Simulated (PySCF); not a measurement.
Delta-SCF ions had no search for a lower state. Excitations are Tamm–Dancoff values on a coarser integration grid. The basis has no diffuse functions, so Rydberg states are missing or too high.

# C3H6Si, SMILES `C=CC=[SiH2]` (C–C–C–Si torsion 180°) (charge 0, multiplicity 1)

Level of theory: PBE-D3(BJ)/def2-TZVP (PySCF).

```
Item                                                                Result
-------------------------------------------  -----------------------------
HOMO                                                              -5.08 eV
dipole moment                                                       0.78 D
HOMO–LUMO gap                                                      2.58 eV
LUMO                                                              -2.50 eV
S1 excitation (TDA)                                                4.48 eV
S1 oscillator strength                                               0.750
brightest of the four lowest singlets (TDA)                        4.48 eV
T1 excitation (TDA)                                                1.90 eV
S1–T1 gap (TDA)                                                    2.59 eV
vertical ionisation energy (Delta-SCF)                             7.78 eV
total energy                                                  -407.0885 Ha
cost                                         very roughly 2.2 core-minutes
```

```xyz
10

C     -1.9995    -0.2169    -0.0928
C     -0.7340     0.1882    -0.3397
C      0.4296    -0.2647     0.3749
Si     2.0668     0.2333     0.0857
H     -2.8415     0.1640    -0.6704
H     -2.2192    -0.9406     0.6952
H     -0.5729     0.9165    -1.1430
H      0.2591    -0.9929     1.1763
H      2.4162     1.2158    -0.9750
H      3.1954    -0.3026     0.8889
```
